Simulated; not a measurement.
PBE against PBE0 for [TiF3]+. Each level is taken at its own relaxed geometries (where no basis is named, def2-TZVP; DFT functionals carry a dispersion term only where D3 is named).

The structure compared is the lowest at PBE0 among those that both levels reach and that pass the checks made (modes over 15 cm⁻¹, clear bonding, no singlet with degenerate open orbitals and, where defined, T1 under 0.022 for singlets or 0.03 for open shells and <S²> within 0.1 of the pure value). Its geometry at PBE:

```xyz
4

Ti    -0.0957     0.1474     0.3500
F     -1.3209    -0.9512    -0.1065
F      0.0068     1.4468    -0.7535
F      1.4097    -0.6429     0.5101
```
Charge +1, spin multiplicity 1.

```csv
quantity,PBE,r2SCAN,B3LYP (VWN5),PBE0
triplet above singlet (kcal/mol),100.5,96.6,90.0,…
mean F–Ti bond of the singlet (Å),1.708,1.696,1.700,…
highest mode of the singlet (cm⁻¹),863,893,894,…
harmonic zero-point energy of the singlet (kcal/mol),4.42,4.57,4.54,…
```

### Question
Estimate the withheld PBE0 values from the levels shown.

### Answer

- triplet above singlet (kcal/mol), PBE0: 90.4
- mean F–Ti bond of the singlet (Å), PBE0: 1.687
- highest mode of the singlet (cm⁻¹), PBE0: 913
- harmonic zero-point energy of the singlet (kcal/mol), PBE0: 4.63

PBE − PBE0: triplet above singlet (kcal/mol) +10.0; mean F–Ti bond of the singlet (Å) +0.020; highest mode of the singlet (cm⁻¹) -50; harmonic zero-point energy of the singlet (kcal/mol) -0.21.

Energy differences are electronic, without zero-point terms. Open shells are unrestricted. Singlets are unrestricted at PBE, r2SCAN, B3LYP (VWN5), PBE0. Only some starts were tried; other isomers or loose complexes may lie lower. Modes are matched by rank, not by symmetry. The multiplicity alone is fixed; the levels may sit in different spatial states. 

PBE0 is itself an approximate functional, so these are differences between two approximations. Differences are taken before rounding.
Like structures have the same bonds, angles within 12° and torsions within 30°; open shells and d-metal species must also agree within 0.045 Å and 12 % in the top mode, and such a diatomic may not be both longer by over 0.015 Å and stiffer by over 3 % at one level, to screen out the grossest mismatches of electronic state.
Bonds are judged by distance (1.2 times the sum of covalent radii, 1.32 for bridging hydrogen, 1.5 where pieces are held stiffly; atoms across a flat four-ring of two O, N, S or halogen bridges, and doubly bridged s-block atoms, are not joined).
